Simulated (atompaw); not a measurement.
**Logarithmic derivatives: Hf (Z = 72), PAW (atompaw)**

- Element: hafnium (Hf)
- Generator: atompaw 4.2.0.5
- Type: PAW
- Functional: PBE
- Relativity: scalar-relativistic
- Frozen core: [Kr] 4d10 4f14 5s2
- Valence charge: 10
- Reference configuration: 5p6 5d2.5 6s1.5 6p0
- Partial waves: 6s (bound): rc 3.00 bohr; 6s channel at 0.95 Ry: rc 2.85 bohr; 5p (bound): rc 1.70 bohr; 6p (bound, empty): rc 3.00 bohr; 5d (bound): rc 3.00 bohr; 5d channel at 0.15 Ry: rc 3.00 bohr
- Local potential: ultrasoft scheme with l = 3 at -0.5 Ry, radius 2.45 bohr
- Core correction: smooth core density matched at 2.25 bohr
- Augmentation charge: sinc compensation charge, radius 2.25 bohr; PAW radius 3.00 bohr; waves and projectors: custom rrkj gramschmidtortho

The phase is arctan(r·u′/u) with u = r·R(r), unwrapped; energies in Ry, scanned from -5 to 5 Ry. A pole is an energy at which the radial function vanishes at the test radius. The pseudo phase is shifted by a multiple of π to meet the all-electron one at the reference energy, and phase errors are pseudo minus all-electron; the curves can meet again beyond the range given. Levels narrower than the energy grid can be missing from the lists of poles.

```
channel  radius (bohr)  reference energy (Ry)  poles, all-electron  poles, pseudo  unbroken range about the reference energy with phases within 0.05 rad  phase error 1 Ry above the reference energy (rad)
      s           3.00                  -0.36          -4.86, 1.40           1.40                                                            -4.8 to 3.6                                             -0.000
      p           3.00                  -0.10          -2.51, 2.71    -2.52, 2.42                                                              below 3.2                                             -0.026
      d           3.00                  -0.17                 0.33           0.33                                                        the whole range                                             +0.000
```

Phases in the d channel:

| E (Ry) | all-electron | pseudo |
| --- | --- | --- |
| -5.00 | 1.420 | 1.420 |
| -4.76 | 1.417 | 1.417 |
| -4.52 | 1.412 | 1.412 |
| -4.28 | 1.408 | 1.408 |
| -4.04 | 1.403 | 1.403 |
| -3.80 | 1.397 | 1.397 |
| -3.56 | 1.391 | 1.391 |
| -3.32 | 1.385 | 1.385 |
| -3.08 | 1.377 | 1.377 |
| -2.84 | 1.368 | 1.368 |
| -2.60 | 1.358 | 1.358 |
| -2.36 | 1.346 | 1.346 |
| -2.12 | 1.332 | 1.332 |
| -1.88 | 1.315 | 1.315 |
| -1.64 | 1.292 | 1.293 |
| -1.40 | 1.263 | 1.263 |
| -1.16 | 1.220 | 1.220 |
| -0.92 | 1.151 | 1.151 |
| -0.68 | 1.017 | 1.017 |
| -0.44 | 0.637 | 0.637 |
| -0.20 | -0.622 | -0.622 |
| 0.04 | -1.337 | -1.337 |
| 0.28 | -1.547 | -1.547 |
| 0.52 | -1.651 | -1.651 |
| 0.76 | -1.725 | -1.725 |
| 1.00 | -1.792 | -1.791 |
| 1.24 | -1.865 | -1.864 |
| 1.48 | -1.961 | -1.959 |
| 1.72 | -2.107 | -2.103 |
| 1.96 | -2.370 | -2.357 |
| 2.20 | -2.890 | -2.854 |
| 2.44 | -3.603 | -3.555 |
| 2.68 | -4.065 | -4.031 |
| 2.92 | -4.295 | -4.272 |
| 3.16 | -4.422 | -4.404 |
| 3.40 | -4.502 | -4.487 |
| 3.64 | -4.557 | -4.543 |
| 3.88 | -4.598 | -4.584 |
| 4.12 | -4.630 | -4.616 |
| 4.36 | -4.656 | -4.642 |
| 4.60 | -4.678 | -4.664 |
| 4.84 | -4.698 | -4.683 |

The atompaw run behind this needed 7 s on one thread (processor not recorded). Launch command: `atompaw < Hf.input > Hf.log`.
